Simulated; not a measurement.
cis-V(NHMe2)2Cl4 (C₄H₁₄Cl₄N₂V), relaxed as a doublet with UKS r2SCAN-D4/def2-SVP, starting from the GFN2-xTB geometry. Force threshold 0.03 eV/Å.

Another isomer (doublet) lies 0.37 eV lower at PBE0-D4/def2-TZVP; other spin states weren't run for this one.

Start:

```xyz
25

C     2.423   -0.592    1.390
C     0.971   -2.477    1.253
C    -2.468    1.289   -1.510
C    -1.249    2.297    0.291
Cl   -0.081    0.158   -3.297
Cl    2.031   -1.648   -1.848
Cl   -1.075   -1.761   -0.977
Cl    1.453    1.344   -0.821
N     1.089   -1.044    1.006
N    -1.496    1.064   -0.445
V     0.421   -0.362   -1.266
H     0.409   -0.564    1.598
H     2.485    0.492    1.325
H     3.150   -1.026    0.703
H     2.672   -0.903    2.414
H     1.254   -2.732    2.283
H    -0.051   -2.806    1.077
H     1.632   -3.006    0.565
H    -1.902    0.383    0.198
H    -2.695    0.343   -2.000
H    -2.039    1.970   -2.245
H    -3.399    1.725   -1.123
H    -2.178    2.716    0.703
H    -0.551    2.110    1.106
H    -0.806    3.032   -0.380
```

```json
{"step": "1", "energy (eV)": "-83108.8193", "largest force component (eV/Å)": "3.426", "SCF passes": "28"}
{"step": "2", "energy (eV)": "-83109.4233", "largest force component (eV/Å)": "0.449", "SCF passes": "44"}
{"step": "3", "energy (eV)": "-83109.4795", "largest force component (eV/Å)": "0.453", "SCF passes": "43"}
{"step": "4", "energy (eV)": "-83109.5087", "largest force component (eV/Å)": "0.170", "SCF passes": "44"}
{"step": "5", "energy (eV)": "-83109.5362", "largest force component (eV/Å)": "0.158", "SCF passes": "40"}
{"step": "6 (rejected)", "energy (eV)": "-83109.5301", "largest force component (eV/Å)": "0.284", "SCF passes": "37"}
{"step": "7", "energy (eV)": "-83109.5477", "largest force component (eV/Å)": "0.078", "SCF passes": "40"}
{"step": "8", "energy (eV)": "-83109.5495", "largest force component (eV/Å)": "0.066", "SCF passes": "38"}
{"step": "9", "energy (eV)": "-83109.5507", "largest force component (eV/Å)": "0.044", "SCF passes": "40"}
{"step": "10", "energy (eV)": "-83109.5511", "largest force component (eV/Å)": "0.019", "SCF passes": "40"}
```

Force components are those of the run's own axes.

End:

```xyz
25

C     2.327   -0.407    1.261
C     0.771   -2.240    1.292
C    -2.298    1.272   -1.479
C    -1.111    1.934    0.521
Cl   -0.078    0.095   -3.445
Cl    2.036   -1.796   -1.815
Cl   -1.227   -1.948   -1.124
Cl    1.521    1.558   -1.050
N     0.968   -0.835    0.876
N    -1.350    0.845   -0.434
V     0.419   -0.365   -1.327
H     0.306   -0.268    1.413
H     2.435    0.676    1.131
H     3.050   -0.910    0.603
H     2.539   -0.682    2.309
H     1.067   -2.375    2.347
H    -0.275   -2.534    1.154
H     1.397   -2.881    0.656
H    -1.788    0.058    0.054
H    -2.561    0.410   -2.103
H    -1.814    2.026   -2.115
H    -3.210    1.701   -1.025
H    -2.054    2.249    1.003
H    -0.399    1.627    1.301
H    -0.671    2.791   -0.004
```

By distances, no bond broke or formed. The bond that changes most is Cl7–V11, from 2.07 to 2.29 Å (atoms count from 1). A close non-bonded pair moves further: H12–H24, from 2.88 to 2.02 Å.

No frequencies were taken in this run, so the end may be a saddle point.

It took 38 s on 2 threads of AMD EPYC 7R13 on a shared host and a share (18 GiB) of an NVIDIA H100 80GB HBM3, peak host memory 1 GiB.
